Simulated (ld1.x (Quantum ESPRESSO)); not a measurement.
## PBE TM dataset for neptunium, fully relativistic all-electron reference.

The input file (ld1.x (Quantum ESPRESSO) 7.5):

```
&input
   title='Np', zed=93., rel=2, dft='PBE', iswitch=3,
   config='[Rn] 5f4 6d1 7s0 7p0', rel_dist='average',
   nld=7, rlderiv=3.20, eminld=-7.0, emaxld=5.0, deld=0.02
 /
 &inputp
   pseudotype=2, tm=.true., lloc=0,
   nlcc=.true., new_core_ps=.true.,
   file_pseudopw='Np.UPF', file_wfcaegen='ae.wfc', file_wfcncgen='nc.wfc', file_beta='beta', file_chi='chi'
 /
4
6P  2  1   6.00   0.00  1.65  1.65  0.0
6D  3  2   1.00   0.00  2.95  2.95  0.0
5F  4  3   4.00   0.00  1.15  1.15  0.0
6S  1  0   2.00   0.00  1.55  1.55  0.0
 &test
   configts(1)='5f4 6s2 6p6 6d1 7s0 7p0'
 /
```

Command:

```bash
ld1.x < Np.in > Np.out
```

The program printed (shortened: banner, matrices, multipoles, cross overlaps and the repeated all-electron block are left out):

```
Program LD1 v.7.5
     --------------------------- All-electron run ----------------------------

     Np
     dirac relativistic calculation

     atomic number is 93.00
     dft =PBE   lsd =0 sic =0 latt =0  beta=0.20 tr2=1.0E-14
     Exchange-correlation= PBE
                           (   1   4   3   4   0   0   0)
     mesh =1293 r(mesh) = 101.23054 a.u. xmin = -7.00 dx = 0.01250
     1 Ry =  13.60569312 eV, c = 137.03599908

     n l j   nl                  e(Ry)          e(Ha)          e(eV)
     Spin orbit split results
     1 0 0.5 1S 1( 2.00)     -8742.8434     -4371.4217   -118952.4437
     2 0 0.5 2S 1( 2.00)     -1640.2812      -820.1406    -22317.1630
     2 1 0.5 2P 1( 2.00)     -1581.7397      -790.8699    -21520.6655
     2 1 1.5 2P 1( 4.00)     -1284.6460      -642.3230    -17478.4995
     3 0 0.5 3S 1( 2.00)      -416.2872      -208.1436     -5663.8752
     3 1 0.5 3P 1( 2.00)      -389.7845      -194.8923     -5303.2887
     3 1 1.5 3P 1( 4.00)      -321.1290      -160.5645     -4369.1825
     4 0 0.5 4S 1( 2.00)      -107.5460       -53.7730     -1463.2373
     4 1 0.5 4P 1( 2.00)       -95.5863       -47.7932     -1300.5181
     4 1 1.5 4P 1( 4.00)       -77.5893       -38.7946     -1055.6555
     3 2 1.5 3D 1( 4.00)      -279.5506      -139.7753     -3803.4800
     3 2 2.5 3D 1( 6.00)      -265.7155      -132.8577     -3615.2429
     5 0 0.5 5S 1( 2.00)       -24.8171       -12.4085      -337.6535
     5 1 0.5 5P 1( 2.00)       -20.1440       -10.0720      -274.0726
     5 1 1.5 5P 1( 4.00)       -15.8293        -7.9146      -215.3683
     4 2 1.5 4D 1( 4.00)       -58.6609       -29.3305      -798.1227
     4 2 2.5 4D 1( 6.00)       -55.3646       -27.6823      -753.2732
     6 0 0.5 6S 1( 2.00)        -4.6280        -2.3140       -62.9674
     5 2 1.5 5D 1( 4.00)        -9.0097        -4.5049      -122.5836
     5 2 2.5 5D 1( 6.00)        -8.3680        -4.1840      -113.8520
     4 3 2.5 4F 1( 6.00)       -30.4794       -15.2397      -414.6936
     4 3 3.5 4F 1( 8.00)       -29.6123       -14.8062      -402.8962
     6 1 0.5 6P 1( 2.00)        -3.2703        -1.6351       -44.4942
     6 1 1.5 6P 1( 4.00)        -2.5606        -1.2803       -34.8386
     5 3 2.5 5F 1( 1.71)        -1.3149        -0.6575       -17.8905
     5 3 3.5 5F 1( 2.29)        -1.2429        -0.6215       -16.9110
     6 2 1.5 6D 1( 0.40)        -1.0823        -0.5412       -14.7258
     6 2 2.5 6D 1( 0.60)        -1.0295        -0.5148       -14.0071
     7 0 0.5 7S 1( 0.00)        -1.1139        -0.5569       -15.1548
     7 1 0.5 7P 1( 0.00)        -0.8270        -0.4135       -11.2521
     7 1 1.5 7P 1( 0.00)        -0.7278        -0.3639        -9.9016
     Averaged results
     1 0     1S 1( 2.00)     -8742.8434     -4371.4217   -118952.4437
     2 0     2S 1( 2.00)     -1640.2812      -820.1406    -22317.1630
     2 1     2P 1( 6.00)     -1383.6773      -691.8386    -18825.8882
     3 0     3S 1( 2.00)      -416.2872      -208.1436     -5663.8752
     3 1     3P 1( 6.00)      -344.0142      -172.0071     -4680.5512
     4 0     4S 1( 2.00)      -107.5460       -53.7730     -1463.2373
     4 1     4P 1( 6.00)       -83.5883       -41.7941     -1137.2764
     3 2     3D 1(10.00)      -271.2495      -135.6248     -3690.5378
     5 0     5S 1( 2.00)       -24.8171       -12.4085      -337.6535
     5 1     5P 1( 6.00)       -17.2675        -8.6338      -234.9364
     4 2     4D 1(10.00)       -56.6831       -28.3416      -771.2130
     6 0     6S 1( 2.00)        -4.6280        -2.3140       -62.9674
     5 2     5D 1(10.00)        -8.6247        -4.3123      -117.3446
     4 3     4F 1(14.00)       -29.9839       -14.9920      -407.9522
     6 1     6P 1( 6.00)        -2.7971        -1.3986       -38.0572
     5 3     5F 1( 4.00)        -1.2738        -0.6369       -17.3308
     6 2     6D 1( 1.00)        -1.0506        -0.5253       -14.2946
     7 0     7S 1( 0.00)        -1.1139        -0.5569       -15.1548
     7 1     7P 1( 0.00)        -0.7608        -0.3804       -10.3517

     final scf error:  2.7E-15 reached in  30 iterations

     Etot =  -57757.449248 Ry,  -28878.724624 Ha, -785830.130037 eV

     Ekin =   71326.251379 Ry,   35663.125690 Ha,  970443.087882 eV
     Encl = -149514.291526 Ry,  -74757.145763 Ha,-2034245.568009 eV
     Eh   =   21406.738500 Ry,   10703.369250 Ha,  291253.514792 eV
     Exc  =    -976.147601 Ry,    -488.073800 Ha,  -13281.164701 eV

     normalization and overlap integrals

     s(1S/1S) =  1.000000  <r> =   0.0134  <r2> =    0.0003  r(max) =   0.0080
     s(2S/2S) =  1.000000  <r> =   0.0555  <r2> =    0.0037  r(max) =   0.0476
     s(2P/2P) =  1.000000  <r> =   0.0449  <r2> =    0.0026  r(max) =   0.0344
     s(2P/2P) =  1.000000  <r> =   0.0553  <r2> =    0.0037  r(max) =   0.0431
     s(3S/3S) =  1.000000  <r> =   0.1447  <r2> =    0.0241  r(max) =   0.1343
     s(3P/3P) =  1.000000  <r> =   0.1359  <r2> =    0.0217  r(max) =   0.1246
     s(3P/3P) =  1.000000  <r> =   0.1546  <r2> =    0.0278  r(max) =   0.1430
     s(4S/4S) =  1.000000  <r> =   0.3143  <r2> =    0.1117  r(max) =   0.2989
     s(4P/4P) =  1.000000  <r> =   0.3126  <r2> =    0.1113  r(max) =   0.2952
     s(4P/4P) =  1.000000  <r> =   0.3493  <r2> =    0.1386  r(max) =   0.3304
     s(3D/3D) =  1.000000  <r> =   0.1332  <r2> =    0.0208  r(max) =   0.1100
     s(3D/3D) =  1.000000  <r> =   0.1387  <r2> =    0.0224  r(max) =   0.1142
     s(5S/5S) =  1.000000  <r> =   0.6533  <r2> =    0.4772  r(max) =   0.6249
     s(5P/5P) =  1.000000  <r> =   0.6790  <r2> =    0.5178  r(max) =   0.6408
     s(5P/5P) =  1.000000  <r> =   0.7581  <r2> =    0.6450  r(max) =   0.7081
     s(4D/4D) =  1.000000  <r> =   0.3456  <r2> =    0.1377  r(max) =   0.3182
     s(4D/4D) =  1.000000  <r> =   0.3566  <r2> =    0.1463  r(max) =   0.3262
     s(6S/6S) =  1.000000  <r> =   1.4387  <r2> =    2.3111  r(max) =   1.3230
     s(5D/5D) =  1.000000  <r> =   0.8465  <r2> =    0.8139  r(max) =   0.7633
     s(5D/5D) =  1.000000  <r> =   0.8745  <r2> =    0.8686  r(max) =   0.7925
     s(4F/4F) =  1.000000  <r> =   0.3448  <r2> =    0.1392  r(max) =   0.2773
     s(4F/4F) =  1.000000  <r> =   0.3502  <r2> =    0.1434  r(max) =   0.2843
     s(6P/6P) =  1.000000  <r> =   1.6049  <r2> =    2.8919  r(max) =   1.4440
     s(6P/6P) =  1.000000  <r> =   1.8362  <r2> =    3.7869  r(max) =   1.6362
     s(5F/5F) =  1.000000  <r> =   1.3640  <r2> =    2.2843  r(max) =   1.0049
     s(5F/5F) =  1.000000  <r> =   1.4035  <r2> =    2.4270  r(max) =   1.0304
     s(6D/6D) =  1.000000  <r> =   2.6489  <r2> =    8.0463  r(max) =   2.1813
     s(6D/6D) =  1.000000  <r> =   2.7604  <r2> =    8.7318  r(max) =   2.2931
     s(7S/7S) =  1.000000  <r> =   3.4778  <r2> =   13.4606  r(max) =   3.1343
     s(7P/7P) =  1.000000  <r> =   4.1045  <r2> =   18.7568  r(max) =   3.7337
     s(7P/7P) =  1.000000  <r> =   4.5680  <r2> =   23.1866  r(max) =   4.1783

     ------------------------ End of All-electron run ------------------------

     --------------------- Generating NC pseudopotential ---------------------

      Generating local pot.: lloc=0, matching radius rcloc =   1.5500

      Computing core charge for nlcc:

       r > 1.08 : true rho core
      Core charge pseudized with two Bessel functions
      Integrated core pseudo-charge :  28.32

     Fully relativistic calculation: |psi|^2

     Wfc 6P LC norm =  0.99975519 SC norm =  0.00024477 missing  0.00000004

     Wfc 6P LC norm =  0.99981309 SC norm =  0.00018660 missing  0.00000031

     Wfc 6D LC norm =  0.99991355 SC norm =  0.00008638 missing  0.00000007

     Wfc 6D LC norm =  0.99992070 SC norm =  0.00007592 missing  0.00000338

     Wfc 5F LC norm =  0.99966876 SC norm =  0.00033123 missing  0.00000000

     Wfc 5F LC norm =  0.99968434 SC norm =  0.00031530 missing  0.00000036

      Wfc   6P  rcut= 1.636  Using Troullier-Martins method

      Wfc   6P  rcut= 1.636  Using Troullier-Martins method

      Wfc   6D  rcut= 2.981  Using Troullier-Martins method

      Wfc   6D  rcut= 2.981  Using Troullier-Martins method

      Wfc   5F  rcut= 1.153  Using Troullier-Martins method

      Wfc   5F  rcut= 1.153  Using Troullier-Martins method

     ------------------- End of pseudopotential generation -------------------

     Computing logarithmic derivative in   3.19367

       Warning: n=3, l=1 expected 1 nodes, found 0
       Setting wfc to zero for this iteration
       (This warning will only be printed once per wavefunction)

     Computing logarithmic derivative in   3.19367
     Computing the partial wave expansion
       no projector for channel:   0
     R is outside the sphere for l=    1 j= 0.50
     R is outside the sphere for l=    1 j= 1.50
     R is outside the sphere for l=    2 j= 1.50
     R is outside the sphere for l=    2 j= 2.50
     R is outside the sphere for l=    3 j= 2.50
     R is outside the sphere for l=    3 j= 3.50

     ---------------------- Testing the pseudopotential ----------------------

     Np
     dirac relativistic calculation

     atomic number is 93.00   valence charge is 15.00
     dft =PBE   lsd =0 sic =0 latt =0  beta=0.20 tr2=1.0E-14
     mesh =1293 r(mesh) = 101.23054 xmin = -7.00 dx = 0.01250

     n l  j  nl             e AE (Ry)       e PS (Ry)    De AE-PS (Ry)
     4 3 2.5 5F   1( 1.71)       -1.31493       -1.31458       -0.00035
     4 3 3.5 5F   1( 2.29)       -1.24293       -1.24292       -0.00001
     1 0 0.5 6S   1( 2.00)       -4.62802       -4.62805        0.00003
     2 1 0.5 6P   1( 2.00)       -3.27026       -3.27026       -0.00000
     2 1 1.5 6P   1( 4.00)       -2.56059       -2.56062        0.00002
     3 2 1.5 6D   1( 0.40)       -1.08233       -1.08233       -0.00000
     3 2 2.5 6D   1( 0.60)       -1.02950       -1.02951        0.00000
     2 0 0.5 7S   1( 0.00)       -1.11385       -1.12265        0.00880  !
     3 1 0.5 7P   1( 0.00)       -0.82701       -0.82940        0.00239
     3 1 1.5 7P   1( 0.00)       -0.72775       -0.72775        0.00000

     eps = 9.1E-15  iter = 12

     Etot =  -57757.449248 Ry,  -28878.724624 Ha, -785830.130037 eV
     Etotps =  -204.867434 Ry,    -102.433717 Ha,   -2787.363433 eV

     Ekin =      65.183842 Ry,      32.591921 Ha,     886.871357 eV
     Encl =    -227.138458 Ry,    -113.569229 Ha,   -3090.376153 eV
     Ehrt =      91.081225 Ry,      45.540612 Ha,    1239.223194 eV
     Ecxc =    -102.818580 Ry,     -51.409290 Ha,   -1398.918053 eV
     (Ecc =     -84.289566 Ry,     -42.144783 Ha,   -1146.817966 eV)
     Epseu=     -31.175463 Ry,     -15.587731 Ha,    -424.163779 eV

     ---------------------- End of pseudopotential test ----------------------
```

Generation and configuration tests took about 5.7 s on one core of a shared server CPU.

Transferability test of the new file with ld1.x, input:

```
&input
   title='Np', zed=93., rel=2, dft='PBE', iswitch=2,
   config='[Rn] 5f4 6d1 7s0 7p0', rel_dist='average'
 /
 &test
   file_pseudo='Np.UPF', nconf=8,
   configts(1)='5f4 6s2 6p6 6d1 7s0 7p0',
   configts(2)='5f4 6s2 6p6 6d1 7s2 7p0',
   configts(3)='5f4 6s2 6p6 6d1 7s1 7p0',
   configts(4)='5f4 6s2 6p6 6d0 7s0 7p0',
   configts(5)='5f4 6s2 6p6 6d1 7s0 7p1',
   configts(6)='5f5 6s2 6p6 6d0 7s2 7p0',
   configts(7)='5f5 6s2 6p6 6d1 7s0 7p0',
   configts(8)='5f3 6s2 6p6 6d1 7s2 7p0'
 /
```

```bash
ld1.x < Np.test.in > Np.test.out
```

Pseudopotential blocks of its output, shortened (energy terms left out; the distinct warnings before each block abridged to one line each):

```
     Warning: n=3, l=1 expected 1 nodes, found 0
     ---------------------- Testing the pseudopotential ----------------------

     n l  j  nl             e AE (Ry)       e PS (Ry)    De AE-PS (Ry)
     4 3 2.5 5F   1( 1.71)       -1.31493       -1.31458       -0.00035
     4 3 3.5 5F   1( 2.29)       -1.24293       -1.24292       -0.00001
     1 0 0.5 6S   1( 2.00)       -4.62802       -4.62805        0.00003
     2 1 0.5 6P   1( 2.00)       -3.27026       -3.27026       -0.00000
     2 1 1.5 6P   1( 4.00)       -2.56059       -2.56062        0.00002
     3 2 1.5 6D   1( 0.40)       -1.08233       -1.08233       -0.00000
     3 2 2.5 6D   1( 0.60)       -1.02950       -1.02951        0.00000
     2 0 0.5 7S   1( 0.00)       -1.11385       -1.12265        0.00880  !
     3 1 0.5 7P   1( 0.00)       -0.82701       -0.82940        0.00239
     3 1 1.5 7P   1( 0.00)       -0.72775       -0.72775        0.00000

     eps = 5.4E-15  iter = 12

     Etot =  -57757.449248 Ry,  -28878.724624 Ha, -785830.130037 eV
     Etotps =  -204.867434 Ry,    -102.433717 Ha,   -2787.363437 eV

     ---------------------- End of pseudopotential test ----------------------

          ---------------------- Testing the pseudopotential ----------------------

     n l  j  nl             e AE (Ry)       e PS (Ry)    De AE-PS (Ry)
     4 3 2.5 5F   1( 1.71)       -0.34465       -0.33682       -0.00783  !
     4 3 3.5 5F   1( 2.29)       -0.27385       -0.26653       -0.00732  !
     1 0 0.5 6S   1( 2.00)       -3.65165       -3.64500       -0.00665  !
     2 1 0.5 6P   1( 2.00)       -2.29495       -2.28893       -0.00601  !
     2 1 1.5 6P   1( 4.00)       -1.59052       -1.58534       -0.00517  !
     3 2 1.5 6D   1( 0.40)       -0.19035       -0.18704       -0.00331
     3 2 2.5 6D   1( 0.60)       -0.15248       -0.14938       -0.00311
     2 0 0.5 7S   1( 2.00)       -0.31698       -0.31957        0.00259
     3 1 0.5 7P   1( 0.00)       -0.11734       -0.11734        0.00000
     3 1 1.5 7P   1( 0.00)       -0.07421       -0.07421        0.00000

     eps = 2.4E-15  iter = 19

     Etot =  -57758.851730 Ry,  -28879.425865 Ha, -785849.211770 eV
     Etotps =  -206.280522 Ry,    -103.140261 Ha,   -2806.589482 eV
     dEtot_ae =      -1.402481 Ry
     dEtot_ps =      -1.413088 Ry,   Delta E=       0.010607 Ry

     ---------------------- End of pseudopotential test ----------------------

          ---------------------- Testing the pseudopotential ----------------------

     n l  j  nl             e AE (Ry)       e PS (Ry)    De AE-PS (Ry)
     4 3 2.5 5F   1( 1.71)       -0.79533       -0.79048       -0.00486
     4 3 3.5 5F   1( 2.29)       -0.72408       -0.71965       -0.00442
     1 0 0.5 6S   1( 2.00)       -4.10463       -4.10064       -0.00400
     2 1 0.5 6P   1( 2.00)       -2.74819       -2.74457       -0.00362
     2 1 1.5 6P   1( 4.00)       -2.04272       -2.03963       -0.00309
     3 2 1.5 6D   1( 0.40)       -0.60788       -0.60577       -0.00211
     3 2 2.5 6D   1( 0.60)       -0.56248       -0.56046       -0.00202
     2 0 0.5 7S   1( 1.00)       -0.69435       -0.69945        0.00510  !
     3 1 0.5 7P   1( 0.00)       -0.44987       -0.13496       -0.31491  !
     3 1 1.5 7P   1( 0.00)       -0.37859       -0.37859        0.00000

     eps = 7.8E-15  iter = 14

     Etot =  -57758.349995 Ry,  -28879.174997 Ha, -785842.385318 eV
     Etotps =  -205.775048 Ry,    -102.887524 Ha,   -2799.712159 eV
     dEtot_ae =      -0.900746 Ry
     dEtot_ps =      -0.907614 Ry,   Delta E=       0.006868 Ry

     ---------------------- End of pseudopotential test ----------------------

          ---------------------- Testing the pseudopotential ----------------------

     n l  j  nl             e AE (Ry)       e PS (Ry)    De AE-PS (Ry)
     4 3 2.5 5F   1( 1.71)       -2.01559       -2.01158       -0.00400
     4 3 3.5 5F   1( 2.29)       -1.94186       -1.93849       -0.00337
     1 0 0.5 6S   1( 2.00)       -5.33663       -5.33586       -0.00076
     2 1 0.5 6P   1( 2.00)       -3.96968       -3.96981        0.00012
     2 1 1.5 6P   1( 4.00)       -3.24334       -3.24436        0.00102
     3 2 1.5 6D   1( 0.00)       -1.69027       -1.69176        0.00148
     3 2 2.5 6D   1( 0.00)       -1.62674       -1.62827        0.00153
     2 0 0.5 7S   1( 0.00)       -1.63060       -1.64257        0.01197  !
     3 1 0.5 7P   1( 0.00)       -1.28905       -1.29297        0.00392
     3 1 1.5 7P   1( 0.00)       -1.15125       -1.15125        0.00000

     eps = 7.1E-15  iter =  9

     Etot =  -57756.102872 Ry,  -28878.051436 Ha, -785811.811651 eV
     Etotps =  -203.520440 Ry,    -101.760220 Ha,   -2769.036647 eV
     dEtot_ae =       1.346377 Ry
     dEtot_ps =       1.346994 Ry,   Delta E=      -0.000618 Ry

     ---------------------- End of pseudopotential test ----------------------

          BEWARE! Errors in PS-KS equations
     ---------------------- Testing the pseudopotential ----------------------

     n l  j  nl             e AE (Ry)       e PS (Ry)    De AE-PS (Ry)
     4 3 2.5 5F   1( 1.71)       -0.89158       -1.22533        0.33376  !
     4 3 3.5 5F   1( 2.29)       -0.81996       -1.15398        0.33402  !
     1 0 0.5 6S   1( 2.00)       -4.20346       -4.53947        0.33600  !
     2 1 0.5 6P   1( 2.00)       -2.84626       -3.18305        0.33679  !
     2 1 1.5 6P   1( 4.00)       -2.13824       -2.47534        0.33710  !
     3 2 1.5 6D   1( 0.40)       -0.68345       -1.00349        0.32004  !
     3 2 2.5 6D   1( 0.60)       -0.63538       -0.95156        0.31618  !
     2 0 0.5 7S   1( 0.00)       -0.75236       -0.43546       -0.31690  !
     3 1 0.5 7P   1( 0.33)       -0.50249       -0.00000       -0.50249  !
     3 1 1.5 7P   1( 0.67)       -0.42885       -0.42885        0.00000

     eps = 7.1E-15  iter = 39

     Etot =  -57758.054375 Ry,  -28879.027188 Ha, -785838.363209 eV
     Etotps =  -205.157669 Ry,    -102.578835 Ha,   -2791.312290 eV
     dEtot_ae =      -0.605127 Ry
     dEtot_ps =      -0.290235 Ry,   Delta E=      -0.314892 Ry

     ---------------------- End of pseudopotential test ----------------------

          ---------------------- Testing the pseudopotential ----------------------

     n l  j  nl             e AE (Ry)       e PS (Ry)    De AE-PS (Ry)
     4 3 2.5 5F   1( 2.14)       -0.13492       -0.12478       -0.01015  !
     4 3 3.5 5F   1( 2.86)       -0.07074       -0.06184       -0.00890  !
     1 0 0.5 6S   1( 2.00)       -3.45317       -3.45116       -0.00201
     2 1 0.5 6P   1( 2.00)       -2.12029       -2.12046        0.00016
     2 1 1.5 6P   1( 4.00)       -1.44607       -1.44835        0.00228
     3 2 1.5 6D   1( 0.00)       -0.12753       -0.12852        0.00098
     3 2 2.5 6D   1( 0.00)       -0.09823       -0.09914        0.00091
     2 0 0.5 7S   1( 2.00)       -0.28327       -0.28570        0.00243
     3 1 0.5 7P   1( 0.00)       -0.10197       -0.10197        0.00000
     3 1 1.5 7P   1( 0.00)       -0.06531       -0.06531        0.00000

     eps = 1.8E-15  iter = 17

     Etot =  -57758.911161 Ry,  -28879.455581 Ha, -785850.020375 eV
     Etotps =  -206.331674 Ry,    -103.165837 Ha,   -2807.285437 eV
     dEtot_ae =      -1.461913 Ry
     dEtot_ps =      -1.464240 Ry,   Delta E=       0.002327 Ry

     ---------------------- End of pseudopotential test ----------------------

          ---------------------- Testing the pseudopotential ----------------------

     n l  j  nl             e AE (Ry)       e PS (Ry)    De AE-PS (Ry)
     4 3 2.5 5F   1( 2.14)       -0.49941       -0.49403       -0.00538  !
     4 3 3.5 5F   1( 2.86)       -0.43500       -0.43055       -0.00444
     1 0 0.5 6S   1( 2.00)       -3.81701       -3.81828        0.00128
     2 1 0.5 6P   1( 2.00)       -2.48779       -2.49048        0.00269
     2 1 1.5 6P   1( 4.00)       -1.81807       -1.82213        0.00406
     3 2 1.5 6D   1( 0.40)       -0.47879       -0.48137        0.00257
     3 2 2.5 6D   1( 0.60)       -0.44317       -0.44576        0.00259
     2 0 0.5 7S   1( 0.00)       -0.61112       -0.61611        0.00498
     3 1 0.5 7P   1( 0.00)       -0.39269       -0.39269        0.00000
     3 1 1.5 7P   1( 0.00)       -0.33408       -0.33408        0.00000

     eps = 3.3E-15  iter = 10

     Etot =  -57758.300805 Ry,  -28879.150403 Ha, -785841.716061 eV
     Etotps =  -205.715834 Ry,    -102.857917 Ha,   -2798.906502 eV
     dEtot_ae =      -0.851557 Ry
     dEtot_ps =      -0.848400 Ry,   Delta E=      -0.003157 Ry

     ---------------------- End of pseudopotential test ----------------------

          ---------------------- Testing the pseudopotential ----------------------

     n l  j  nl             e AE (Ry)       e PS (Ry)    De AE-PS (Ry)
     4 3 2.5 5F   1( 1.29)       -1.15030       -1.14910       -0.00119
     4 3 3.5 5F   1( 1.71)       -1.07227       -1.07085       -0.00143
     1 0 0.5 6S   1( 2.00)       -4.43471       -4.42547       -0.00925  !
     2 1 0.5 6P   1( 2.00)       -3.04517       -3.03452       -0.01064  !
     2 1 1.5 6P   1( 4.00)       -2.29655       -2.28491       -0.01165  !
     3 2 1.5 6D   1( 0.40)       -0.75791       -0.74911       -0.00880  !
     3 2 2.5 6D   1( 0.60)       -0.70146       -0.69262       -0.00884  !
     2 0 0.5 7S   1( 2.00)       -0.78341       -0.78933        0.00591  !
     3 1 0.5 7P   1( 0.00)       -0.51038       -0.50952       -0.00087
     3 1 1.5 7P   1( 0.00)       -0.42435       -0.42435        0.00000

     eps = 2.8E-15  iter = 12

     Etot =  -57758.162555 Ry,  -28879.081277 Ha, -785839.835068 eV
     Etotps =  -205.596208 Ry,    -102.798104 Ha,   -2797.278917 eV
     dEtot_ae =      -0.713307 Ry
     dEtot_ps =      -0.728774 Ry,   Delta E=       0.015468 Ry

     ---------------------- End of pseudopotential test ----------------------
```
